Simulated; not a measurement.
`O=C1O[Si]1(O)F` + H₂ → `O=C1O[SiH]1F` + H₂O at 298.15 K and 1 bar (hydrogenolysis of the Si–O bond).

Program: an electronic-structure code. Geometries: PBE0-D4/def2-TZVP. ΔE: electronic, gas phase. CCSD(T)/CBS adds triple-zeta CCSD(T) − MP2 to the extrapolated MP2 energy (def2 sets, frozen cores). This one scheme is used for every species. One conformer a species, not always the lowest.

| species | CCSD(T)/CBS energy (Eh) | H − E (kJ/mol) | S (J/(mol·K)) |
| --- | --- | --- | --- |
| `O=C1O[Si]1(O)F` | -653.15606 | 97.9 | 331.0 |
| H₂ | -1.17544 | 35.1 | 130.4 |
| `O=C1O[SiH]1F` | -577.91535 | 78.3 | 302.5 |
| H₂O | -76.37941 | 66.4 | 188.7 |

H − E and S are ideal-gas, rigid-rotor, harmonic terms from PBE0-D4/def2-TZVP, for one conformer and one mirror image of each species. For small species the MP2-based limit differs from directly extrapolated CCSD(T) by up to some mEh (0.8 for H₂); such offsets cancel only in part. 1 Eh = 2625.50 kJ/mol, R = 8.31446 J/(mol·K).

Task: By hand: ΔE, ΔH, ΔS and ΔG.

Result: ΔE = (-577.91535) + (-76.37941) − (-653.15606) − (-1.17544) = 0.03674 Eh = 96.5 kJ/mol. Δ(H − E) = 78.3 + 66.4 − 97.9 − 35.1 = 11.7, so ΔH = 108.2 kJ/mol. ΔS = 302.5 + 188.7 − 331.0 − 130.4 = 29.8 J/(mol·K). ΔG = 108.2 − 298.15 × (29.8)/1000 = 99.3 kJ/mol.

Task: By hand: the equilibrium constant, and the temperature at which ΔG would vanish if ΔH and ΔS stayed fixed.

Result: log₁₀ K = −ΔG/(RT ln 10) = -17.4. ΔG = 0 at ΔH/ΔS = 3631 K, far beyond where these terms or the molecules hold.

ΔH outweighs TΔS. A doubt of 5 kJ/mol in ΔE shifts log₁₀ K by 0.9 here. Other conformers and mirror images would add mixing entropy, several J/(mol·K) or more a flexible species. These are equilibria of isolated gas molecules and say nothing of rates. Largest T1 diagnostic: 0.017 (customary marks: 0.02 for closed shells, 0.045 for open ones).

Wall times of runs on species here (2 to 7 atoms): PBE0-D4/def2-TZVP relaxation (4 runs), 0.15 to 39 s each; PBE0-D4/def2-TZVP vibrational analysis (4 runs), 0.15 to 88 s each. They ran on 2 to 4 threads of Arm Neoverse V1 or Intel Xeon 6975P-C (where recorded). Some hosts were shared with other jobs. The program was a development build.
